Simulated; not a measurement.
Results of a calculation; reference values are marked as such.
All-electron atom: the manganese ion Mn+ in [Ar] 3d5 4s0.75 4f0.25 (fractional occupations, a model configuration).

Level of theory: scalar-relativistic Kohn-Sham, SCAN, spin-polarised, spherical densities, finite nucleus; open shells are filled with parallel spins first; meta-GGA in the generalised Kohn-Sham scheme; Fermi nuclear charge, rms radius 3.7057 fm (a radial shooting solver on a logarithmic mesh with Libxc functionals).

Energy parts (Ry):
| part | energy |
|---|---|
| total | -2317.01699 |
| kinetic | 2342.72990 |
| electron-nucleus | -5514.70757 |
| Hartree | 959.72634 |
| exchange-correlation | -104.76566 |

Orbitals (lengths in bohr, moments of r in powers of bohr; r(90%) holds 90 % of the orbital's charge):
| orbital | occ. | eigenvalue (Ry) | r(90%) | <r^4> |
|---|---|---|---|---|
| 1s up | 1 | -474.9379 | 0.109 | 0.00006422 |
| 1s down | 1 | -474.9365 | 0.109 | 0.00006421 |
| 2s up | 1 | -56.07705 | 0.433 | 0.01487 |
| 2s down | 1 | -55.86071 | 0.431 | 0.01467 |
| 2p up | 3 | -47.48086 | 0.405 | 0.01158 |
| 2p down | 3 | -47.31886 | 0.404 | 0.01138 |
| 3s up | 1 | -7.42722 | 1.27 | 1.126 |
| 3s down | 1 | -6.91966 | 1.28 | 1.158 |
| 3p up | 3 | -5.02578 | 1.39 | 1.619 |
| 3p down | 3 | -4.52448 | 1.40 | 1.664 |
| 3d up | 5 | -1.35580 | 2.00 | 7.748 |
| 4s up | 0.75 | -1.04763 | 3.91 | 99.90 |
| 4f up | 0.25 | -0.12361 | 17.5 | 39570 |

The highest occupied level is 4f up at -1.682 eV. Summed over all electrons, <r^2> = 65.09 bohr^2, which gives a Langevin (diamagnetic) susceptibility term of -51.6 x 10^-6 cm^3/mol. The density falls to 0.001 e/bohr^3 at r = 3.71 bohr. The spin density at the nucleus is 4.509 e/bohr^3 (1s 0.080, 2s -2.958, 3s 1.733, 4s 5.654). The electron density at the nucleus is 1.325e+04 e/bohr^3 (large components only). Spin moment in Bohr magnetons: 6.

Empty levels of this run are not shown, since the potential may be unsettled where no density lies.

Time and hardware: the calculation behind this needed 0.17 s (wall time) on one thread (processor not recorded).
